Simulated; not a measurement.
A set of 12 reactions (group exchange), with CCSD(T)/CBS values in kJ/mol:

```json
{"reaction": "`BB(F)/C=C/C` + `BF` → `BB(F)BF` + `C=CC`", "ΔE": "65.3"}
{"reaction": "`C[SiH](O)Br` + `O[SiH2]F` → `C[Si@H](O)[Si@H](O)F` + HBr", "ΔE": "130.9"}
{"reaction": "`[BH2][AlH][CH3]` + `[AlH2][O]CS` → `[BH2][Al]([CH3])[O][AlH2]` + CH₃SH", "ΔE": "-234.3"}
{"reaction": "`OCCO[SiH3]` + `[SiH3]S` → `[SiH3]OC[SiH2]S` + CH₃OH", "ΔE": "-0.6"}
{"reaction": "`CC[Se]B(O)O` + BH₃ → `B[Se]CC` + `OBO`", "ΔE": "-53.7"}
{"reaction": "`OBB[SiH3]` + `O[CH2][GeH3]` → `O[CH]([SiH3])[GeH3]` + `BBO`", "ΔE": "2.1"}
{"reaction": "`O=CC(O)S` + `[CH3][GeH2][Cl]` → `[CH3][GeH]([Cl])[CH]=O` + `OCS`", "ΔE": "34.2"}
{"reaction": "`S[SiH](S)Cl` + `C=CC(O)(F)F` → `O[SiH](S)S` + `C=CC(F)(F)Cl`", "ΔE": "32.9"}
{"reaction": "`C[CH2][Ga]([OH])[OH]` + `CCSCC` → `CCCSCC` + `[CH3][Ga]([OH])[OH]`", "ΔE": "-14.8"}
{"reaction": "`OCB[SiH3]` + `B[SiH2]C` → `C[SiH2]B[SiH3]` + `BCO`", "ΔE": "-10.2"}
{"reaction": "`[OH][AlH2]` + `C[SiH](O)O[SiH3]` → `C[SiH]([AlH2])O[SiH3]` + `OO`", "ΔE": "620.1"}
{"reaction": "`O[BH][GeH2][CH2]O` + `NN` → `[NH2][GeH2][CH2]O` + `NBO`", "ΔE": "-321.0"}
```

Isolated molecules relaxed with PBE0-D4/def2-TZVP; ΔE leaves out vibrations. CBS: MP2 limit from def2 TZ/QZ plus the TZ coupled-cluster correction, frozen cores. This one scheme is used for every species. DFT in def2-TZVPP. For Br, Ga, Ge, Se outer-core shells are correlated without core-valence functions, which leaves a few kJ/mol of doubt a bond. Scalar relativity is left out up to krypton. One conformer a species, not always the lowest. Close contacts that the SMILES don't draw, and that count in the energies: S···Al 2.54 Å in `[AlH2][O]CS`; O···B 1.68 Å in `BCO`.

**Question.** Give the mean, mean absolute and largest difference (level minus CCSD(T)/CBS, kJ/mol) for: PBE-D4, r2SCAN-D4, PBE0-D4, B2PLYP, PBE, r2SCAN, PBE0, SCS-MP2/def2-TZVPP, CCSD/def2-TZVPP, CCSD(T)/def2-TZVPP, MP2/def2-QZVPP, SCS-MP2/def2-QZVPP, HF/CBS(def2), CCSD/CBS(def2). (Estimate.)

**Answer.** The calculation gave: 
```json
{"level": "PBE-D4", "mean": "-3.8", "mean absolute": "14.4", "largest": "-57.8"}
{"level": "r2SCAN-D4", "mean": "0.1", "mean absolute": "5.1", "largest": "14.4"}
{"level": "PBE0-D4", "mean": "-0.5", "mean absolute": "9.2", "largest": "-35.0"}
{"level": "B2PLYP", "mean": "-0.3", "mean absolute": "1.8", "largest": "-4.9"}
{"level": "PBE", "mean": "-3.5", "mean absolute": "14.2", "largest": "-56.9"}
{"level": "r2SCAN", "mean": "0.3", "mean absolute": "5.1", "largest": "14.1"}
{"level": "PBE0", "mean": "-0.1", "mean absolute": "9.3", "largest": "-33.9"}
{"level": "SCS-MP2/def2-TZVPP", "mean": "0.6", "mean absolute": "4.5", "largest": "12.3"}
{"level": "CCSD/def2-TZVPP", "mean": "0.4", "mean absolute": "2.2", "largest": "-3.8"}
{"level": "CCSD(T)/def2-TZVPP", "mean": "-0.6", "mean absolute": "2.1", "largest": "-8.2"}
{"level": "MP2/def2-QZVPP", "mean": "1.4", "mean absolute": "7.9", "largest": "31.5"}
{"level": "SCS-MP2/def2-QZVPP", "mean": "1.0", "mean absolute": "5.4", "largest": "18.8"}
{"level": "HF/CBS(def2)", "mean": "8.0", "mean absolute": "12.5", "largest": "35.5"}
{"level": "CCSD/CBS(def2)", "mean": "1.0", "mean absolute": "2.6", "largest": "6.7"}
```

The largest T1 diagnostic in the set is 0.015, for `O=CC(O)S` (customary mark 0.02).

CCSD(T)/CBS is a level of theory with its own doubt, and the functionals carry their triple-zeta basis error, so these figures describe this set and don't rank the functionals.

Wall-clock times of runs on species here (2 to 18 atoms): PBE-D4/def2-TZVPP single point (48 runs), 0.4 to 7.5 s each on 2 to 4 threads, plus one NVIDIA H100 GPU for 3 of the runs; PBE0-D4/def2-TZVPP single point (48 runs), 0.3 to 9 s each on 2 to 4 threads, plus one NVIDIA H100 GPU for 3 of the runs; CCSD(T)/def2-QZVPP single point (10 runs), 4.6 s to 3.7 min each on 2 to 4 threads, plus one NVIDIA H100 GPU for 2 of the runs; MP2/def2-QZVPP single point (38 runs), 5.5 to 54 s each on 2 to 4 threads, plus one NVIDIA H100 GPU for 4 of the runs; CCSD(T)/def2-TZVPP single point (48 runs), 0.8 s to 13 min each on 2 to 4 threads, plus one NVIDIA H100 GPU for 4 of the runs; PBE0-D4/def2-TZVP vibrational analysis (34 runs), 2.1 s to 4.9 min each on 2 to 4 threads, plus one NVIDIA H100 GPU for one of the runs. They ran on various AMD EPYC, Arm Neoverse and Intel Xeon processors (where recorded). Some hosts and some GPUs were shared with other jobs. The program was a development build.
